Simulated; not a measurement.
All-electron atom: Fm V in [Rn] 5f10 (the NIST ground configuration). Calculated with a radial shooting solver on a logarithmic mesh with Libxc functionals: scalar-relativistic Kohn-Sham, r2SCAN, spin-polarised, spherical densities, finite nucleus; open shells are filled with parallel spins first (spin-orbit coupling, left out, can overturn this in heavy ions); meta-GGA in the generalised Kohn-Sham scheme; Fermi nuclear charge, rms radius 5.89 fm (estimated from 0.836 A^(1/3) + 0.57 fm).

Local quantities along the radius. ELF = 1/(1 + alpha^2) is the electron localisation function; alpha = (tau - tau_W)/tau_unif compares the Pauli kinetic energy density with that of the uniform gas (summed over spins); r v_xc is r times the local exchange-correlation potential of spin up (hartree bohr, multiplicative part alone); 4 pi r^2 rho is in e/bohr; -r V(r) is the screened charge that the Kohn-Sham potential of spin up presents (atomic units). tau is taken from the large components.

r (bohr),ELF,alpha,r v_xc,4 pi r^2 rho,-r V(r)
0.001061,1.000,0.02048,-0.2100,37.19,99.28
0.001235,0.999,0.02259,-0.2283,44.25,99.14
0.001438,0.999,0.02520,-0.2486,52.33,98.99
0.001674,0.999,0.02847,-0.2710,61.44,98.81
0.001949,0.999,0.03262,-0.2956,71.55,98.61
0.002269,0.999,0.03797,-0.3222,82.53,98.37
0.002642,0.998,0.04502,-0.3510,94.16,98.10
0.003051,0.997,0.05392,-0.3800,105.4,97.80
0.003552,0.996,0.06670,-0.4125,117.2,97.44
0.004135,0.993,0.08468,-0.4467,128.1,97.03
0.004814,0.988,0.1106,-0.4826,137.4,96.56
0.005604,0.978,0.1490,-0.5206,144.4,96.03
0.006524,0.959,0.2072,-0.5606,148.3,95.42
0.007595,0.919,0.2968,-0.6005,148.7,94.73
0.008841,0.841,0.4350,-0.6283,145.8,93.94
0.01021,0.717,0.6280,-0.6193,140.7,93.06
0.01189,0.551,0.9022,-0.5695,134.4,91.98
0.01384,0.409,1.201,-0.5561,129.8,90.80
0.01611,0.340,1.394,-0.6160,129.6,89.56
0.01875,0.353,1.354,-0.6939,136.1,88.17
0.02183,0.444,1.120,-0.7402,149.8,86.57
0.02542,0.578,0.8548,-0.8719,168.7,84.87
0.02959,0.692,0.6676,-0.9709,187.6,82.94
0.03417,0.744,0.5859,-1.036,199.6,80.90
0.03978,0.732,0.6044,-1.076,200.7,78.54
0.04631,0.639,0.7517,-1.081,189.5,75.94
0.05392,0.479,1.044,-1.030,172.4,73.08
0.06277,0.360,1.334,-1.008,160.5,70.02
0.07307,0.376,1.289,-1.054,163.3,66.78
0.08507,0.516,0.9680,-1.304,179.5,63.50
0.09903,0.660,0.7182,-1.471,195.3,59.95
0.1144,0.701,0.6532,-1.541,194.5,56.37
0.1331,0.612,0.7966,-1.475,172.1,52.37
0.155,0.411,1.198,-1.333,141.8,48.22
0.1804,0.318,1.463,-1.205,126.4,43.98
0.2101,0.451,1.103,-1.564,133.8,40.12
0.2446,0.647,0.7379,-1.798,146.8,36.16
0.2847,0.714,0.6328,-1.878,141.1,32.24
0.3314,0.634,0.7602,-1.720,112.0,28.41
0.3828,0.429,1.154,-1.454,79.03,24.96
0.4456,0.292,1.558,-1.394,57.44,21.74
0.5188,0.416,1.184,-1.511,52.06,18.83
0.6039,0.609,0.8009,-1.738,51.53,16.21
0.7031,0.632,0.7634,-1.768,46.27,13.69
0.8185,0.542,0.9184,-1.669,36.69,11.44
0.9528,0.455,1.093,-1.585,27.45,9.590
1.109,0.454,1.096,-1.531,20.67,8.138
1.281,0.514,0.9725,-1.487,15.74,7.088
1.491,0.561,0.8844,-1.395,11.01,6.250
1.736,0.533,0.9366,-1.214,6.712,5.611
2.021,0.408,1.206,-0.9116,3.406,5.067
2.353,0.216,1.905,-0.6213,1.389,4.671
2.739,0.067,3.719,-0.3943,0.4406,4.407
3.189,0.012,9.098,-0.2919,0.1053,4.294
3.712,0.001,28.58,-0.1727,0.01825,4.173
4.287,0.000,109.3,-0.08466,0.002489,4.085
4.991,0.000,606.0,-0.03106,0.0002056,4.031

On this mesh the ELF has minima near r = 0.016, 0.063, 0.18, 0.45, 1.1 bohr, which separate the shells, and maxima near 0.034 (0.74), 0.11 (0.70), 0.28 (0.71), 0.70 (0.63), 1.5 (0.56).

The calculation behind this took 0.45 s of wall time on one thread (processor not recorded).
